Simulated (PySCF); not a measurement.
Atoms are numbered as in `[CH2:1]=[CH:2][CH2:3][BH:4][Br:5]` (H(Xn): hydrogen on atom n). Ha(C1) is cis to C3; Hb(C1) is trans to C3.

Geometry: PBE0-D3(BJ)/def2-SVP; GIAO absolute shieldings from PySCF, gas phase, non-relativistic, averaged over equivalent atoms.

At PBE0/STO-3G (44 basis functions, 3.9 s wall time on 1 thread of an Arm Neoverse V1, shared host):
| atoms | σ (ppm) |
| --- | --- |
| C2 | 121.6 |
| C1 | 129.8 |
| C3 | 203.3 |
| B4 | 43.8 |
| Br5 | 2632.7 |
| H(B4) | 25.32 |
| H(C2) | 26.72 |
| Hb(C1) | 27.32 |
| Ha(C1) | 27.68 |
| H(C3) | 30.52 |

**Question.** Predict the values at PBE0/def2-TZVP on the same geometry.

**Answer.** 
| atoms | σ at PBE0/def2-TZVP | change |
| --- | --- | --- |
| C2 | 43.8 | -77.8 |
| C1 | 66.4 | -63.4 |
| C3 | 144.2 | -59.1 |
| B4 | 21.2 | -22.6 |
| Br5 | 2121.3 | -511.4 |
| H(B4) | 23.76 | -1.56 |
| H(C2) | 24.84 | -1.88 |
| Hb(C1) | 26.23 | -1.09 |
| Ha(C1) | 26.30 | -1.38 |
| H(C3) | 28.78 | -1.74 |

The largest change is at Br5 (bromine bonded to B). Cost: 208 basis functions, 19 s wall time on 1 thread of an Arm Neoverse V2, shared host. The order of the carbon signals is the same at both levels.

Relativistic effects, spin–orbit coupling among them, are left out; they matter for Br and for the light atoms bonded to it. A carbon bonded to boron is broadened by the quadrupolar boron nucleus and is often missing from a measured spectrum.
